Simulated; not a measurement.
Reactions of C$_{2}$H$_{8}$GeS, SMILES `[CH3][GeH2][CH2]S`.

Isolated molecules relaxed with PBE0-D4/def2-TZVP; ΔE leaves out vibrations. CCSD(T)/CBS adds triple-zeta CCSD(T) − MP2 to the extrapolated MP2 energy (def2 sets, frozen cores). This one scheme is used for every species. Functionals use def2-TZVPP. For Ge, Se outer-core shells are correlated without core-valence functions, which leaves a few kJ/mol of doubt a bond. Scalar relativity is left out up to krypton. One conformer a species, not always the lowest.

| reaction | PBE-D4 (kJ/mol) | MP2/CBS(def2) (kJ/mol) | B2PLYP (kJ/mol) | CCSD(T)/CBS(def2) (kJ/mol) |
| --- | --- | --- | --- | --- |
| `[CH3][GeH2][CH2]S` + `C=C=CC` → `C=C=CCC` + `S[CH2][GeH3]` | 33 | 37 | 34 | 34 |
| `[CH3][GeH2][CH2]S` + `C[SeH]` → `[CH3][GeH2][Se]C` + CH₃SH | -76 | -76 | -76 | -73 |
| `[CH3][GeH2][CH2]S` + CH₃OH → `C[O][GeH2][CH3]` + CH₃SH | -39 | -40 | -51 | -42 |
| `[CH3][GeH2][CH2]S` + `O=CO` → `[CH3][GeH2][O]C=O` + CH₃SH | -51 | -53 | -63 | -55 |
| `[CH3][GeH2][CH2]S` + CH₃SH → `SCCS` + `[CH3][GeH3]` | 15 | 20 | 18 | 18 |
| `[CH3][GeH2][CH2]S` + `OC=S` → `[CH3][GeH2][O]C=S` + CH₃SH | -47 | -49 | -60 | -50 |
| `[CH3][GeH2][CH2]S` + `OC=S` → `S=COCS` + `[CH3][GeH3]` | 54 | 68 | 53 | 62 |
| `[CH3][GeH2][CH2]S` + `N[SiH2]C=O` → `CN[SiH2]C=O` + `S[CH2][GeH3]` | 69 | 81 | 71 | 75 |

Largest T1 diagnostic: 0.018, for `OC=S`.

Wall times of runs on species here (5 to 13 atoms): PBE-D4/def2-TZVPP single point (18 runs), 0.4 to 5.5 s each; PBE0-D4/def2-TZVP vibrational analysis (13 runs), 7.5 s to 7.1 min each. They ran on 2 to 4 threads of various AMD EPYC, Arm Neoverse and Intel Xeon processors (where recorded). Some hosts were shared, so the times are rough. The program was a development build.
